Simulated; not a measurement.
No57+, 45 electrons, occupied as [Kr] 4d9 (the NIST ground configuration).

All-electron calculation, Dirac Kohn-Sham, exchange-only PBE, spin-unpolarised, spherical densities, finite nucleus; open shells fill j = l - 1/2 first; Fermi nuclear charge, rms radius 5.9 fm (estimated from 0.836 A^(1/3) + 0.57 fm). Program: a radial shooting solver on a logarithmic mesh with Libxc functionals.

Energy parts (eV):
total: -933934.25
kinetic: 1238956.41
electron-nucleus: -2345401.35
Hartree: 184786.23
exchange: -12275.55

Orbitals (lengths in bohr, moments of r in powers of bohr; <r^-3> diverges for s and p1/2; r(max) is where P^2 peaks):
\begin{tabular}{lrrrrr}
orbital & occ. & eigenvalue (eV) & r(max) & <r^-3> & <r> \\ \hline
1s1/2 & 2 & -152531.9 & 0.006636 & - & 0.01162 \\
2s1/2 & 2 & -32134.48 & 0.04114 & - & 0.04784 \\
2p1/2 & 2 & -31249.43 & 0.02831 & - & 0.03804 \\
2p3/2 & 4 & -24761.79 & 0.03864 & 51780 & 0.04972 \\
3s1/2 & 2 & -10572.39 & 0.1166 & - & 0.1244 \\
3p1/2 & 2 & -10164.49 & 0.1071 & - & 0.1160 \\
3p3/2 & 4 & -8600.482 & 0.1269 & 13790 & 0.1360 \\
3d3/2 & 4 & -7972.604 & 0.09676 & 2470 & 0.1166 \\
3d5/2 & 6 & -7675.584 & 0.1018 & 1780 & 0.1223 \\
4s1/2 & 2 & -4741.945 & 0.2502 & - & 0.2544 \\
4p1/2 & 2 & -4554.919 & 0.2443 & - & 0.2493 \\
4p3/2 & 4 & -4048.972 & 0.2767 & 4661 & 0.2802 \\
4d3/2 & 4 & -3764.702 & 0.2602 & 837.2 & 0.2676 \\
4d5/2 & 5 & -3668.365 & 0.2685 & 590.7 & 0.2757 \\
\end{tabular}

The highest occupied level is 4d5/2 at -3668.4 eV. For comparison, the ionisation energy in NIST's Atomic Spectra Database is 3705 eV (theoretical). In exact Kohn-Sham theory the highest level is minus the ionisation energy, but local and semilocal functionals leave it too shallow, through self-interaction and a potential that decays too fast; potentials with the right tail come closer.

Beside tabulated values, note that spin-unpolarised runs miss the spin-polarisation part of the exchange energy of open shells.

Cost: the calculation behind this took 0.1 s (wall time) on one thread (processor not recorded).
